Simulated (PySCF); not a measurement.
Broadened absorption spectrum of 2,5-dimethyl-1,3,4-thiadiazole

Compound: 2,5-dimethyl-1,3,4-thiadiazole, C4H6N2S.
Atom-mapped SMILES: `[CH3:1][c:2]1[n:3][n:4][c:5]([CH3:6])[s:7]1` (hydrogens: H8, H9, H10 on C1; H11, H12, H13 on C6)

The calculation used TDDFT CAM-B3LYP/def2-SVPD, vertical, gas phase, core orbitals frozen in the response (PySCF 2.14.0, density-fitted response routines). Geometry: GFN2-xTB; no solvent, vibrations or thermal averaging.

Computed states:

| state | E (eV) | f |
| --- | --- | --- |
| S1 | 4.85 | 0.0000 |
| S2 | 5.99 | 0.160 |
| S3 | 6.13 | 0.0048 |
| S4 | 6.16 | 0.0014 |
| S5 | 6.39 | 0.0011 |
| S6 | 6.45 | 0.0000 |
| S7 | 6.75 | 0.0063 |
| S8 | 6.87 | 0.063 |

Broadening: Gaussians 0.3 eV wide at half height, area fixed by f = 4.319×10⁻⁹ ∫ε dν̃. The cross-section is σ = 3.8235×10⁻²¹ ε cm², given in Mb (10⁻¹⁸ cm²). The width is an assumption, not a result. The curve ends short of the highest state used, and states not computed would add to its high-energy end.

Task: What does the envelope look like, and where are its maxima?

Result: 
(E (eV), σ (Mb)): (4.40, 0.00), (4.46, 0.00), (4.53, 0.00), (4.59, 0.00), (4.66, 0.00), (4.72, 0.00), (4.79, 0.00), (4.85, 0.00), (4.91, 0.00), (4.98, 0.00), (5.04, 0.00), (5.11, 0.00), (5.17, 0.00), (5.24, 0.00), (5.30, 0.00), (5.36, 0.00), (5.43, 0.00), (5.49, 0.03), (5.56, 0.20), (5.62, 0.87), (5.69, 3.65), (5.75, 9.79), (5.81, 21.07), (5.88, 38.98), (5.94, 52.06), (6.01, 55.41), (6.07, 46.31), (6.14, 28.86), (6.20, 15.54), (6.26, 7.05)

Maxima: 207 nm (5.99 eV), ε about 15000, made up of S2 (98%) (ε in L mol⁻¹ cm⁻¹; maxima over ε = 5, shares over 10%).

Task: Does any computed singlet lie in the visible range?

Result: No computed singlet lies in the visible range (380 to 750 nm); the lowest, at 256 nm, stands 1.59 eV above its violet end (3.26 eV).

Task: What would ε be at 5.99 eV, the highest of these maxima, with half the width (0.15 eV)?

Result: About 28800 L mol⁻¹ cm⁻¹ against 14700, a factor of about 1.96; a lone state at its own centre would give exactly 2.

Task: On this curve, what absorbance would a 10⁻⁴ mol/L sample give at 222 nm over a 1 cm path?

Result: 222 nm is 5.585 eV, where ε is about 99 L mol⁻¹ cm⁻¹, so A = ε c l ≈ 0.0099 (Beer–Lambert, with the gas-phase spectrum and the assumed width).

Run time: the TDDFT CAM-B3LYP/def2-SVPD run behind this (13 atoms in its input) needed 26 s on one thread (processor not recorded).
